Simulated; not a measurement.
Reactions of CH₉BOSi₂ (`CB[SiH](O)[SiH3]`).

Isolated molecules relaxed with PBE0-D4/def2-TZVP; ΔE leaves out vibrations. CCSD(T)/CBS is the MP2 limit (def2-TZVPP, def2-QZVPP) plus CCSD(T) − MP2 in def2-TZVPP, frozen cores. This one scheme is used for every species. Triplets are unrestricted, without spin–orbit coupling. For As, Br, Se outer-core shells are correlated without core-valence functions, which leaves a few kJ/mol of doubt a bond. Scalar relativity is left out up to krypton. One conformer a species, not always the lowest.

Question: Order these by ΔE at CCSD(T)/CBS, lowest first. (Estimate.)
A. `CB[SiH](O)[SiH3]` + `[SiH3]C[AsH2]` → `[SiH3]C[AsH][SiH3]` + `CB[SiH2]O`
B. `CB[SiH](O)[SiH3]` → `[CH2]` (triplet) + `B[SiH](O)[SiH3]`
C. `CB[SiH](O)[SiH3]` + `C[NH][Al]([OH])[OH]` → `C[N](C)[Al]([OH])[OH]` + `B[SiH](O)[SiH3]`
D. `CB[SiH](O)[SiH3]` + `OB(O)Br` → `OB(Br)O[SiH3]` + `CB[SiH2]O`
E. `CB[SiH](O)[SiH3]` + `C[SiH2]N` → `CBN[SiH2]C` + `O[SiH2][SiH3]`
F. `CB[SiH](O)[SiH3]` + HCl → `CB[SiH](O)Cl` + SiH₄
G. `CB[SiH](O)[SiH3]` + `BS[SiH3]` → `[SiH3]BS[SiH3]` + `CB[SiH2]O`
H. `CB[SiH](O)[SiH3]` + `ClB[SeH]` → `[SiH3][Se]BCl` + `CB[SiH2]O`

Answer: E (-37.3 kcal/mol), F (-27.5 kcal/mol), D (-21.5 kcal/mol), H (-13.6 kcal/mol), A (-6.1 kcal/mol), G (+3.0 kcal/mol), C (+18.8 kcal/mol), B (+115.8 kcal/mol).

Largest T1 diagnostic: 0.015, for `[SiH3]BS[SiH3]`.

Wall-clock times of runs on species here (2 to 15 atoms): PBE0-D4/def2-TZVPP single point (20 runs), 0.2 to 6 s each on 2 to 4 threads; PBE0-D4/def2-TZVP vibrational analysis (15 runs), 1.5 s to 3.6 min each on 2 to 4 threads, plus one NVIDIA H100 GPU for one of the runs. They ran on various AMD EPYC, Arm Neoverse and Intel Xeon processors (where recorded). Some hosts and some GPUs were shared with other jobs. The program was a development build.
